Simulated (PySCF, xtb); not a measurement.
1-butanol (C4H10O), SMILES CCCCO. The values are those of a single conformer.

Harmonic wavenumbers (cm⁻¹) from GFN2-xTB (xtb 6.7.1) at its own minimum, in rising order: 95, 104, 187, 233, 292, 396, 420, 778, 838, 939, 949, 1030, 1078, 1105, 1128, 1162, 1217, 1221, 1270, 1281, 1287, 1357, 1384, 1416, 1493, 1494, 1500, 1503, 1506, 2849, 2883, 2963, 2979, 2990, 3000, 3035, 3036, 3041, 3565.

Problem. What does PySCF with PBE-D3(BJ)/def2-SVP give at its own minimum? (Estimate from the structure and the level; the computed values follow.)

Solution. 113, 116, 180, 252, 277, 390, 434, 733, 792, 888, 920, 1001, 1048, 1070, 1098, 1144, 1196, 1203, 1258, 1260, 1268, 1336, 1353, 1411, 1414, 1420, 1423, 1434, 1460, 2868, 2898, 2951, 2964, 2967, 2989, 3019, 3050, 3058, 3723. Paired by order, the mean absolute difference is 31 cm⁻¹ and the zero-point energies are 84.4 and 83.5 kcal/mol.
